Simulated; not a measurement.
The numbers below are computed, except where a source is named.
Question: Species: Rf XIII. Configuration: [Xe] 4f14 5d10 5f10 6s1 6p3 (not the ground configuration). Code: a radial shooting solver on a logarithmic mesh with Libxc functionals. Model: scalar-relativistic Kohn-Sham, PBEsol, spin-polarised, spherical densities, finite nucleus; open shells are filled with parallel spins first (spin-orbit coupling, left out, can overturn this in heavy ions); Fermi nuclear charge, rms radius 5.95 fm (estimated from 0.836 A^(1/3) + 0.57 fm). Some entries of the table are withheld. Estimate them.

| orbital | occ. | eigenvalue (hartree) | <r^2> (bohr^2) | <r> (bohr) |
|---|---|---|---|---|
| 1s up | 1 | -5799.628 | 0.0001812 | 0.01124 |
| 1s down | 1 | -5799.613 | 0.0001812 | 0.01124 |
| 2s up | 1 | -1146.167 | 0.002661 | 0.04713 |
| 2s down | 1 | -1146.156 | 0.002661 | 0.04713 |
| 2p up | 3 | -905.0582 | 0.002577 | 0.04577 |
| 2p down | 3 | -905.0459 | 0.002577 | 0.04577 |
| 3s up | 1 | -306.3023 | 0.01714 | 0.1222 |
| 3s down | 1 | -306.2616 | 0.01714 | 0.1222 |
| 3p up | 3 | -241.1436 | 0.01950 | 0.1295 |
| 3p down | 3 | -241.1001 | 0.01949 | 0.1295 |
| 3d up | 5 | -195.0825 | 0.01645 | 0.1187 |
| 3d down | 5 | -195.0458 | 0.01645 | 0.1187 |
| 4s up | 1 | -89.25825 | 0.07716 | 0.2615 |
| 4s down | 1 | -89.22401 | 0.07716 | 0.2615 |
| 4p up | 3 | -68.07978 | 0.09383 | 0.2875 |
| 4p down | 3 | -68.04740 | 0.09380 | 0.2875 |
| 4d up | 5 | -50.52593 | 0.1012 | 0.2968 |
| 4d down | 5 | -50.49013 | 0.1011 | 0.2967 |
| 4f up | 7 | -33.25075 | 0.09384 | 0.2848 |
| 4f down | 7 | -33.20486 | 0.09375 | 0.2846 |
| 5s up | 1 | -27.15744 | 0.3064 | 0.5236 |
| 5s down | 1 | -27.03984 | 0.3055 | 0.5229 |
| 5p up | 3 | -20.22575 | 0.3977 | 0.5956 |
| 5p down | 3 | -20.08625 | 0.3958 | 0.5942 |
| 5d up | 5 | -14.00929 | 0.5151 | 0.6750 |
| 5d down | 5 | -13.84426 | 0.5102 | 0.6719 |
| 6s up | 1 | -9.99547 | 1.210 | 1.045 |
| 6s down | 0 | -9.72634 | 1.209 | 1.044 |
| 5f up | 7 | -8.16227 | (1) | 0.8189 |
| 5f down | 3 | -7.95549 | (2) | 0.8118 |
| 6p up | 3 | -7.91817 | 1.631 | (3) |
| 6p down | 0 | -7.65005 | 1.653 | (4) |

Answer: 
(1) 5f up <r^2> (bohr^2): 0.7713
(2) 5f down <r^2> (bohr^2): 0.7588
(3) 6p up <r> (bohr): 1.214
(4) 6p down <r> (bohr): 1.221

The calculation behind this took 0.33 s of wall time on one thread (processor not recorded).
